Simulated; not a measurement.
C2H7OSi can be A, `CC[SiH]O`•, or B, `[CH2][SiH2]OC`•.

Isolated molecules relaxed with PBE0-D4/def2-TZVP; ΔE leaves out vibrations. CCSD(T)/CBS is the MP2 limit (def2-TZVPP, def2-QZVPP) plus CCSD(T) − MP2 in def2-TZVPP, frozen cores. Functionals use def2-TZVPP. B3LYP here is the variant with VWN-RPA as its local correlation; programs differ in this. No spin–orbit coupling; open shells (•) take unrestricted orbitals. Each species was taken in one conformer, which may not be the lowest.

A:

```xyz
11

C     0.224    0.627   -1.494
C     0.289    0.588    0.029
Si   -0.084   -1.103    0.742
O    -0.106   -0.928    2.390
H     0.415    1.632   -1.876
H     0.964   -0.041   -1.944
H    -0.759    0.318   -1.861
H    -0.436    1.284    0.468
H     1.274    0.907    0.386
H    -1.418   -1.594    0.252
H    -0.364   -1.692    2.907
```

B:

```xyz
11

C    -0.909   -1.824    0.989
Si    0.195   -0.399    0.680
O    -0.306    0.307   -0.718
C     0.323    1.446   -1.254
H    -1.735   -2.070    0.329
H    -0.788   -2.482    1.844
H     0.143    0.587    1.802
H     1.621   -0.831    0.560
H     0.279    2.294   -0.561
H     1.374    1.249   -1.497
H    -0.197    1.724   -2.173
```

**Question.** Which isomer does CCSD(T)/CBS put lower? Give the gap. (An estimate is asked.)

**Answer.** The calculation gave: A, by 87.0 kJ/mol.

**Question.** Give E(B) − E(A) in kJ/mol with B3LYP, B3LYP-D4, PBE-D4, ωB97M-V, MP2/def2-TZVPP, B2PLYP, BLYP-D4. (Best estimate.)

**Answer.** Computed: B3LYP 79.3, B3LYP-D4 81.4, PBE-D4 102.0, ωB97M-V 82.5, MP2/def2-TZVPP 99.0, B2PLYP 83.0, BLYP-D4 85.3. None reverses the order clearly.

**Question.** Does the order hold for the free energy at 298.15 K (harmonic terms from PBE0-D4)? (An estimate is asked.)

**Answer.** The calculation gave: Yes: G(B) − G(A) = +69.2 kJ/mol, for one conformer each. Modes under 60 cm⁻¹, often nearly free rotors, make the harmonic entropy too high.

Largest T1 diagnostic: 0.012.

In def2-TZVPP, CCSD(T) changes the Hartree–Fock value by +41.7 kJ/mol (the triples alone add +5.4 kJ/mol) and MP2 changes it by +56.1 kJ/mol. From PBE to PBE0 (25 % exact exchange), in def2-TZVPP and without D4, E(B) − E(A) moves by −6.8 kJ/mol.

Wall-clock times of runs on species here (11 atoms): BLYP-D4/def2-TZVPP single point (2 runs), 1.4 s each; PBE0-D4/def2-TZVPP single point (2 runs), 1.9 to 2 s each; B97M-V/def2-TZVPP single point (2 runs), 4.6 to 4.9 s each; wB97M-V/def2-TZVPP single point (2 runs), 5.5 to 6.5 s each; MP2/def2-QZVPP single point (2 runs), 12 to 13 s each; CCSD(T)/def2-TZVPP single point (2 runs), 3.3 to 4.8 min each. They ran on 4 threads of Intel Xeon 6985P-C (where recorded). Some hosts were shared, so the times are rough. The program was a development build.
